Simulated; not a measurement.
Reactions of `CB(Cl)B[SiH3]`.

Isolated molecules relaxed with PBE0-D4/def2-TZVP; ΔE leaves out vibrations. CBS: MP2 limit from def2 TZ/QZ plus the TZ coupled-cluster correction, frozen cores. This one scheme is used for every species. DFT in def2-TZVPP. Each species was taken in one conformer, which may not be the lowest.

| reaction | PBE-D4 (kcal/mol) | HF/CBS(def2) (kcal/mol) | ωB97M-V (kcal/mol) | PBE0-D4 (kcal/mol) | CCSD(T)/CBS(def2) (kcal/mol) |
| --- | --- | --- | --- | --- | --- |
| `CB(Cl)B[SiH3]` + `[OH][Al]([OH])[OH]` → `[OH][Al]([OH])[O][SiH3]` + `BB(C)Cl` | -20.3 | -35.6 | -27.0 | -22.9 | -26.7 |
| `CB(Cl)B[SiH3]` + `CN[SiH3]` → `CN([SiH3])B[SiH3]` + `CBCl` | -33.2 | -32.1 | -35.3 | -33.3 | -35.2 |
| `CB(Cl)B[SiH3]` + silanol → `[SiH3]BO[SiH3]` + `CBCl` | -29.4 | -36.6 | -32.9 | -30.2 | -32.1 |
| `CB(Cl)B[SiH3]` + `O[Si]1(O)CO1` → `O[Si]1(O[SiH3])CO1` + `BB(C)Cl` | -19.2 | -33.6 | -25.8 | -21.6 | -25.7 |
| `CB(Cl)B[SiH3]` + `N=C(N)O` → `N=C(N)O[SiH3]` + `BB(C)Cl` | -14.7 | -25.8 | -20.5 | -16.4 | -20.4 |
| `CB(Cl)B[SiH3]` + `OC(F)F` → `FC(F)O[SiH3]` + `BB(C)Cl` | -14.2 | -26.7 | -20.6 | -15.9 | -20.2 |
| `CB(Cl)B[SiH3]` → `BB(C)Cl` + `[SiH2]` | 59.0 | 48.3 | 53.7 | 59.8 | 55.3 |
| `CB(Cl)B[SiH3]` + `NBF` → `FBN[SiH3]` + `BB(C)Cl` | -5.9 | -16.1 | -11.4 | -7.6 | -11.2 |
| `CB(Cl)B[SiH3]` + `C=CO[SiH2]C` → `C[SiH2]OB[SiH3]` + `C=CB(C)Cl` | -47.9 | -54.7 | -52.3 | -49.4 | -53.0 |
| `CB(Cl)B[SiH3]` + H₂ → `BB(C)Cl` + SiH₄ | -2.5 | -14.2 | -6.8 | -4.3 | -5.9 |

Largest T1 diagnostic: 0.014, for `[SiH2]`.

Wall-clock times of runs on species here (2 to 15 atoms): PBE-D4/def2-TZVPP single point (23 runs), 0.1 to 25 s each on 2 to 4 threads, plus one NVIDIA H100 GPU for 2 of the runs; PBE0-D4/def2-TZVP vibrational analysis (18 runs), 0.15 s to 3.5 min each on 2 to 4 threads. They ran on various AMD EPYC, Arm Neoverse and Intel Xeon processors (where recorded). Some hosts and some GPUs were shared with other jobs. The program was a development build.
